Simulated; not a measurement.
Initial-state core-level shifts of the dubnium ion Db+ when its valence configuration changes from [Rn] 5f14 6d2 7s2. All-electron calculation, Dirac Kohn-Sham, BLYP, spin-unpolarised, spherical densities, finite nucleus; open shells fill j = l - 1/2 first; Fermi nuclear charge, rms radius 5.96 fm (estimated from 0.836 A^(1/3) + 0.57 fm). Program: a radial shooting solver on a logarithmic mesh with Libxc functionals. Shifts are changes of the shell-averaged eigenvalues in eV (positive: less bound); the change of the density at the nucleus, which sets a Mossbauer isomer shift, is in e/bohr^3, on a base of 1.879e+07.

valence,1s,2p,4d,6s,density at nucleus
5f14 6d3 7s1,+1.608,+1.701,+1.672,+1.714,-753
5f13.5 6d2.5 7s2,-3.130,-3.309,-3.532,-2.055,+233
5f13.5 6d2 7s2 7p0.5,-4.611,-4.838,-5.044,-3.568,+358
5f14 6d2 7p2,-2.237,-2.221,-2.231,-2.213,-1205
5f12 6d2 7s2 7p2,-19.111,-20.114,-20.944,-14.403,+1552
5f11 6d2 7s2 7p3,-30.384,-31.932,-33.158,-22.715,+2364
5f13 6d2 7s2 7p1,-9.341,-9.811,-10.225,-7.164,+737
5f13 6d3 7s2,-6.296,-6.661,-7.113,-4.079,+470
5f10 6d4 7s2 7p2,-32.819,-34.720,-36.534,-22.327,+2611

Cost: 10 timed runs behind this needed 0.22 to 0.24 s of wall time each (median 0.23 s), on one thread (processor not recorded).
